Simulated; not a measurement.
Program: an electronic-structure code.

Input file:

```yaml
crystal:
  periodic: [false, false, false]
  atoms:
    - { symbol: C, position_ang: [-0.42958, 1.16401, -0.454272] }
    - { symbol: "N", position_ang: [0.112383, 0.3409, 0.145435] }
    - { symbol: Si, position_ang: [1.030383, -1.176651, 1.156295] }
    - { symbol: "N", position_ang: [0.228298, -2.257032, 0.173731] }
    - { symbol: H, position_ang: [-0.941484, 1.928762, -1.0212] }
magnetization:
  spin_polarized: true
  initial_magnetization: 1
basis:
  gaussian: { orbitals: def2-SVP }
hamiltonian:
  xc: b3lyp
  dispersion: d4
neb:
  order_check: false
  images: 7
  f_tol: 0.03
  max_iterations: 8
  max_displacement: 0.02
  optimiser: fire
  final_atoms:
    - { symbol: C, position_ang: [-0.88161507, 2.2389827, -0.93860228] }
    - { symbol: "N", position_ang: [-0.5175333, 1.1936011, -0.55586468] }
    - { symbol: Si, position_ang: [1.20375519, -2.39373609, 1.30879116] }
    - { symbol: "N", position_ang: [0.38506035, -1.31466728, 0.39598487] }
    - { symbol: H, position_ang: [-0.18966717, 0.27580856, -0.21032006] }
  initial_path:
    images:
      - { positions_ang: [[-0.42958, 1.16401, -0.454272], [0.112383, 0.3409, 0.145435], [1.030383, -1.176651, 1.156295], [0.228298, -2.257032, 0.173731], [-0.941484, 1.928762, -1.0212]] }
      - { positions_ang: [[-0.34721113, 1.32060544, -0.33660484], [0.0760347, 0.39981452, 0.09610994], [0.85347459, -1.13970914, 0.95204298], [0.32607083, -2.32563732, 0.2852152], [-0.90836899, 1.7449155, -0.99677428]] }
      - { positions_ang: [[-0.26484226, 1.47720088, -0.21893768], [0.03968639, 0.45872904, 0.04678488], [0.67656618, -1.10276728, 0.74779095], [0.42384367, -2.39424263, 0.3966994], [-0.87525398, 1.561069, -0.97234856]] }
      - { positions_ang: [[-0.18247338, 1.63379632, -0.10127052], [0.00333809, 0.51764356, -0.00254018], [0.49965777, -1.06582542, 0.54353893], [0.5216165, -2.46284795, 0.50818361], [-0.84213897, 1.3772225, -0.94792284]] }
      - { positions_ang: [[-0.10010451, 1.79039176, 0.01639664], [-0.03301021, 0.57655808, -0.05186523], [0.32274936, -1.02888356, 0.33928691], [0.61938933, -2.53145327, 0.61966781], [-0.80902397, 1.19337599, -0.92349712]] }
      - { positions_ang: [[-0.29548215, 1.90253949, -0.22235309], [-0.15414099, 0.73081883, -0.1778651], [0.54300081, -1.37009669, 0.58166297], [0.56080709, -2.22725677, 0.56374707], [-0.65418477, 0.96398414, -0.74520286]] }
      - { positions_ang: [[-0.49085979, 2.01468723, -0.46110282], [-0.27527176, 0.88507959, -0.30386496], [0.76325227, -1.71130983, 0.82403903], [0.50222484, -1.92306027, 0.50782634], [-0.49934557, 0.73459228, -0.56690859]] }
      - { positions_ang: [[-0.68623743, 2.12683497, -0.69985255], [-0.39640253, 1.03934035, -0.42986482], [0.98350373, -2.05252296, 1.0664151], [0.44364259, -1.61886377, 0.45190561], [-0.34450637, 0.50520042, -0.38861433]] }
      - { positions_ang: [[-0.88161507, 2.2389827, -0.93860228], [-0.5175333, 1.1936011, -0.55586468], [1.20375519, -2.39373609, 1.30879116], [0.38506035, -1.31466728, 0.39598487], [-0.18966717, 0.27580856, -0.21032006]] }
  spring: -5.0
```

Command:

```bash
$ dft run input.yaml --threads 2 --pin off --max-ram 3072MiB --backend cpu --events-out ev --progress --plain --runs-dir out
```

**Question.** What happens when this is run?

**Answer.** The program refused the input.

```
Error: invalid value for `neb.spring`: must be finite and > 0; got -5 eV/Å²
```

The B3LYP-D4/def2-SVP path search behind this (5 atoms in its input) lasted 0.03 s of wall time on 2 threads of Arm Neoverse V1. The host was shared, and the program was a development build.
